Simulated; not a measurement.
Species: B+. Configuration: [He] 2s1.75 3d0.25 (fractional occupations, a model configuration).

All-electron calculation, non-relativistic Kohn-Sham, LDA (Slater exchange, Perdew-Wang correlation), spin-polarised, spherical densities, point nucleus; open shells are filled with parallel spins first. Program: a radial shooting solver on a logarithmic mesh with Libxc functionals.

Energy parts (eV):
| part | energy |
|---|---|
| total | -649.776 |
| kinetic | 645.564 |
| electron-nucleus | -1459.070 |
| Hartree | 250.752 |
| exchange-correlation | -87.021 |

Orbitals (lengths in bohr, moments of r in powers of bohr; <r^-3> diverges for s and p1/2):
| orbital | occ. | eigenvalue (eV) | <r> | <r^-3> |
|---|---|---|---|---|
| 1s up | 1 | -194.5628 | 0.3317 | - |
| 1s down | 1 | -194.3948 | 0.3317 | - |
| 2s up | 1 | -21.2791 | 1.752 | - |
| 2s down | 0.75 | -20.7658 | 1.761 | - |
| 2p up | 0 | -15.3285 | 1.771 | 1.265 |
| 2p down | 0 | -14.8440 | 1.782 | 1.259 |
| 3s up | 0 | -5.4883 | 5.265 | - |
| 3s down | 0 | -5.2089 | 5.336 | - |
| 3d up | 0.25 | -3.2628 | 6.006 | 0.01678 |
| 3d down | 0 | -3.0245 | 6.222 | 0.01547 |
| 4d up | 0 | -1.4654 | 12.43 | 0.007639 |
| 4d down | 0 | -1.3925 | 12.91 | 0.007005 |
| 4f up | 0 | -1.3725 | 11.20 | 0.001580 |
| 4f down | 0 | -1.2897 | 11.81 | 0.001350 |

The highest occupied level is 3d up at -3.263 eV. The configuration is held as typed, so some empty levels lie below it. The density falls to 0.001 e/bohr^3 at r = 3.34 bohr. Summed over all electrons, <r^2> = 17.18 bohr^2, which gives a Langevin (diamagnetic) susceptibility term of -13.6 x 10^-6 cm^3/mol.

The calculation behind this took 0.09 s of wall time on one thread (processor not recorded).
